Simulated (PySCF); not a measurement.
C2H6Al2F4, singlet, at a GFN2-xTB geometry (such geometries of metal compounds can be far from the true shape); TPSS/STO-3G (PySCF).

The PySCF input:
```python
from pyscf import gto, scf, dft

mol = gto.M(
    atom='''
Al    1.25537555   -0.04520550    0.01841484
Al   -1.25542875    0.04521618    0.01430249
C    -0.08384632    1.75854606   -0.19075182
H     0.88234424    2.03687963    0.27891306
H    -0.80184652    2.46316570    0.25456678
H    -0.00085581    2.03168938   -1.24984540
F     1.95803689    0.04930675    1.50313152
F     2.19298523    0.17648401   -1.31401683
C     0.08446437   -1.75867018   -0.18932952
H    -0.88324881   -2.03669797    0.27737232
H     0.80101176   -2.46299805    0.25878191
H     0.00491839   -2.03250526   -1.24850878
F    -1.96291507   -0.04832707    1.49678753
F    -2.18870037   -0.17734453   -1.32102635
''',
    basis='sto-3g',
    verbose=4,
)

mf = dft.RKS(mol)
mf.xc = 'tpss'
mf.diis = False
mf.max_cycle = 100
mf.kernel()
```

Task: Write the output that PySCF gives for this input, abridged.

Result: 
```
PySCF version 2.14.0

[INPUT] verbose = 4
[INPUT] num. atoms = 14
[INPUT] num. electrons = 80
[INPUT] charge = 0
[INPUT] spin (= nelec alpha-beta = 2S) = 0
[INPUT] symmetry False subgroup None
[INPUT] Mole.unit = angstrom
[INPUT] Symbol           X                Y                Z      unit          X                Y                Z       unit  Magmom
[...]
nuclear repulsion = 568.377525704773
number of shells = 34
number of NR pGTOs = 162
number of NR cGTOs = 54
basis = sto-3g
ecp = {}

******** <class 'pyscf.dft.rks.RKS'> ********
method = RKS
initial guess = minao
damping factor = 0
level_shift factor = 0
DIIS disabled
SCF conv_tol = 1e-09
SCF conv_tol_grad = None
SCF max_cycles = 100
direct_scf = True
direct_scf_tol = 1e-13
XC library pyscf.dft.libxc version 7.1.2
    S. Lehtola, C. Steigemann, M. J. T. Oliveira, and M. A. L. Marques,  SoftwareX 7, 1–5 (2018)
XC functionals = tpss
    J. Tao, J. P. Perdew, V. N. Staroverov, and G. E. Scuseria,  Phys. Rev. Lett. 91, 146401 (2003)
    J. P. Perdew, J. Tao, V. N. Staroverov, and G. E. Scuseria,  J. Chem. Phys. 120, 6898 (2004)
    J. Tao, J. P. Perdew, V. N. Staroverov, and G. E. Scuseria,  Phys. Rev. Lett. 91, 146401 (2003)
    J. P. Perdew, J. Tao, V. N. Staroverov, and G. E. Scuseria,  J. Chem. Phys. 120, 6898 (2004)
radial grids:
    Treutler-Ahlrichs [JCP 102, 346 (1995); DOI:10.1063/1.469408] (M4) radial grids

becke partition: Becke, JCP 88, 2547 (1988); DOI:10.1063/1.454033
pruning grids: <function nwchem_prune>
grids dens level: 3
symmetrized grids: False
atomic radii adjust function: <function treutler_atomic_radii_adjust>
small_rho_cutoff = 0
Set gradient conv threshold to 3.16228e-05
Initial guess from minao.
tot grids = 182496
init E= -951.795704262122
[...]
cycle= 1 E= -951.376072032464  delta_E= 0.42  |g|= 0.889  |ddm|= 4.37
[...]
cycle= 2 E= -949.924253566225  delta_E= 1.45  |g|=  2.5  |ddm|= 4.96
[...]
cycle= 3 E= -950.496824084099  delta_E= -0.573  |g|=  1.6  |ddm|= 6.03
[...]
cycle= 4 E= -941.490942556364  delta_E= 9.01  |g|= 5.44  |ddm|= 9.58
[...]
cycle= 5 E= -944.42697349602  delta_E= -2.94  |g|= 3.11  |ddm|=   11
[...]
cycle= 6 E= -892.928144568148  delta_E= 51.5  |g|= 7.18  |ddm|= 19.3
[...]
cycle= 7 E= -927.57841549526  delta_E= -34.7  |g|= 3.63  |ddm|= 19.3
[...]
cycle= 8 E= -907.341218072657  delta_E= 20.2  |g|= 5.48  |ddm|= 19.9
[...]
cycle= 9 E= -924.427018866704  delta_E= -17.1  |g|= 2.51  |ddm|= 20.2
[...]
[...]
[...]
cycle= 69 E= -924.300654458267  delta_E= -14.7  |g|=  2.4  |ddm|= 20.3
[...]
cycle= 70 E= -909.641944064006  delta_E= 14.7  |g|=  4.9  |ddm|= 20.3
[...]
cycle= 71 E= -924.300654458266  delta_E= -14.7  |g|=  2.4  |ddm|= 20.3
[...]
cycle= 72 E= -909.641944064006  delta_E= 14.7  |g|=  4.9  |ddm|= 20.3
[...]
cycle= 73 E= -924.300654458267  delta_E= -14.7  |g|=  2.4  |ddm|= 20.3
[...]
cycle= 74 E= -909.641944064004  delta_E= 14.7  |g|=  4.9  |ddm|= 20.3
[...]
cycle= 75 E= -924.300654458266  delta_E= -14.7  |g|=  2.4  |ddm|= 20.3
[...]
cycle= 76 E= -909.641944064005  delta_E= 14.7  |g|=  4.9  |ddm|= 20.3
[...]
cycle= 77 E= -924.300654458267  delta_E= -14.7  |g|=  2.4  |ddm|= 20.3
[...]
cycle= 78 E= -909.641944064006  delta_E= 14.7  |g|=  4.9  |ddm|= 20.3
[...]
cycle= 79 E= -924.300654458266  delta_E= -14.7  |g|=  2.4  |ddm|= 20.3
[...]
cycle= 80 E= -909.641944064006  delta_E= 14.7  |g|=  4.9  |ddm|= 20.3
[...]
cycle= 81 E= -924.300654458266  delta_E= -14.7  |g|=  2.4  |ddm|= 20.3
[...]
cycle= 82 E= -909.641944064005  delta_E= 14.7  |g|=  4.9  |ddm|= 20.3
[...]
cycle= 83 E= -924.300654458266  delta_E= -14.7  |g|=  2.4  |ddm|= 20.3
[...]
cycle= 84 E= -909.641944064005  delta_E= 14.7  |g|=  4.9  |ddm|= 20.3
[...]
cycle= 85 E= -924.300654458267  delta_E= -14.7  |g|=  2.4  |ddm|= 20.3
[...]
cycle= 86 E= -909.641944064005  delta_E= 14.7  |g|=  4.9  |ddm|= 20.3
[...]
cycle= 87 E= -924.300654458267  delta_E= -14.7  |g|=  2.4  |ddm|= 20.3
[...]
cycle= 88 E= -909.641944064005  delta_E= 14.7  |g|=  4.9  |ddm|= 20.3
[...]
cycle= 89 E= -924.300654458267  delta_E= -14.7  |g|=  2.4  |ddm|= 20.3
[...]
cycle= 90 E= -909.641944064004  delta_E= 14.7  |g|=  4.9  |ddm|= 20.3
[...]
cycle= 91 E= -924.300654458267  delta_E= -14.7  |g|=  2.4  |ddm|= 20.3
[...]
cycle= 92 E= -909.641944064004  delta_E= 14.7  |g|=  4.9  |ddm|= 20.3
[...]
cycle= 93 E= -924.300654458267  delta_E= -14.7  |g|=  2.4  |ddm|= 20.3
[...]
cycle= 94 E= -909.641944064006  delta_E= 14.7  |g|=  4.9  |ddm|= 20.3
[...]
cycle= 95 E= -924.300654458267  delta_E= -14.7  |g|=  2.4  |ddm|= 20.3
[...]
cycle= 96 E= -909.641944064003  delta_E= 14.7  |g|=  4.9  |ddm|= 20.3
[...]
cycle= 97 E= -924.300654458267  delta_E= -14.7  |g|=  2.4  |ddm|= 20.3
[...]
cycle= 98 E= -909.641944064005  delta_E= 14.7  |g|=  4.9  |ddm|= 20.3
[...]
cycle= 99 E= -924.300654458267  delta_E= -14.7  |g|=  2.4  |ddm|= 20.3
[...]
cycle= 100 E= -909.641944064004  delta_E= 14.7  |g|=  4.9  |ddm|= 20.3
SCF not converged.
SCF energy = -909.641944064004
```

Convergence was not reached.
